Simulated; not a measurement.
Species: Eu V. Configuration: [Kr] 4d10 4f5 5s2 5p5 5d1 (not the ground configuration).

All-electron calculation, scalar-relativistic Kohn-Sham, HCTH/407, spin-polarised, spherical densities, point nucleus; open shells are filled with parallel spins first (spin-orbit coupling, left out, can overturn this in heavy ions). Program: a radial shooting solver on a logarithmic mesh with Libxc functionals.

Energy parts (hartree):
total: -10846.6178
kinetic: 11620.2885
electron-nucleus: -26319.4123
Hartree: 4099.5618
exchange-correlation: -247.0559

Orbitals (lengths in bohr, moments of r in powers of bohr; <r^-3> diverges for s and p1/2; r(max) is where P^2 peaks; r(90%) holds 90 % of the orbital's charge):
orbital  occ.  eigenvalue (hartree)  <r^-3>   r(max)  r(90%)
1s up       1             -1779.173       -  0.01421  0.0404
1s down     1             -1779.170       -  0.01421  0.0404
2s up       1             -294.2095       -  0.08057   0.147
2s down     1             -294.2028       -  0.08057   0.147
2p up       3             -262.4694   10780  0.06513   0.137
2p down     3             -262.4628   10780  0.06513   0.137
3s up       1             -66.50350       -   0.2289   0.366
3s down     1             -66.41546       -   0.2288   0.366
3p up       3             -56.62027    2246   0.2245   0.371
3p down     3             -56.53191    2252   0.2243   0.371
3d up       5             -43.39755   304.4   0.1836   0.352
3d down     5             -43.32812   305.2   0.1835   0.351
4s up       1             -14.95510       -   0.5264   0.809
4s down     1             -14.75538       -   0.5264   0.809
4p up       3             -11.68581   504.5   0.5490   0.865
4p down     3             -11.48720   503.3   0.5489   0.865
4d up       5              -7.12503   57.51   0.5700   0.967
4d down     5              -6.92459   57.35   0.5698   0.967
5s up       1              -3.43543       -    1.195    1.85
5s down     1              -3.26868       -    1.202    1.88
5p up       3              -2.56755   83.62    1.329    2.11
5p down     2              -2.42280   78.94    1.343    2.17
4f up       5              -2.15661   8.306   0.5731    1.33
4f down     0              -1.95545   8.209   0.5742    1.36
5d up       1              -1.45585   6.721    1.656    2.78
5d down     0              -1.37312   5.673    1.708    2.96

The highest occupied level is 5d up at -39.616 eV. The configuration is held as typed, so some empty levels lie below it. Summed over all electrons, <r^2> = 33.45 bohr^2, which gives a Langevin (diamagnetic) susceptibility term of -26.5 x 10^-6 cm^3/mol. The density falls to 0.001 e/bohr^3 at r = 3.27 bohr. Spin moment in Bohr magnetons: 7.

Time and hardware: the calculation behind this took 0.29 s (wall time) on one thread (processor not recorded).
